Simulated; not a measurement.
Question: These are the eigenvalues of the occupied orbitals of an atom or ion with whole-number occupations (eV). Method: Dirac Kohn-Sham, BLYP, spin-unpolarised, spherical densities, finite nucleus; Fermi nuclear charge, rms radius of each element as measured or else 0.836 A^(1/3) + 0.57 fm; computed with a radial shooting solver on a logarithmic mesh with Libxc functionals.

1s1/2: -98363.51
2s1/2: -17895.66
2p1/2: -17228.46
2p3/2: -14477.31
3s1/2: -4387.725
3p1/2: -4082.659
3p3/2: -3460.461
3d3/2: -2961.322
3d5/2: -2831.032
4s1/2: -1045.217
4p1/2: -910.3368
4p3/2: -753.9153
4d3/2: -534.6786
4d5/2: -505.5365
4f5/2: -219.3274
4f7/2: -212.2856
5s1/2: -200.3267
5p1/2: -151.3684
5p3/2: -118.6213
5d3/2: -48.3660
5d5/2: -43.9459
6s1/2: -21.5518
6p1/2: -10.1854
6p3/2: -6.6229

Which element is it, and in what charge state? The configuration may be excited. Open shells, if any, fill j = l - 1/2 first.

Answer: Z = 86, radon, charge 0: Rn in [Rn]. The list shows which subshells hold electrons but not how many an open one holds; the 1s level, -3614.8 hartree, gives Z - s = 85.0 by -(Z - s)^2/2, which with screening and relativity narrows Z to a few neighbours, and the depths of the outer levels then fix element, charge and occupations together.

The run behind this took 2.5 s on one thread (processor not recorded).
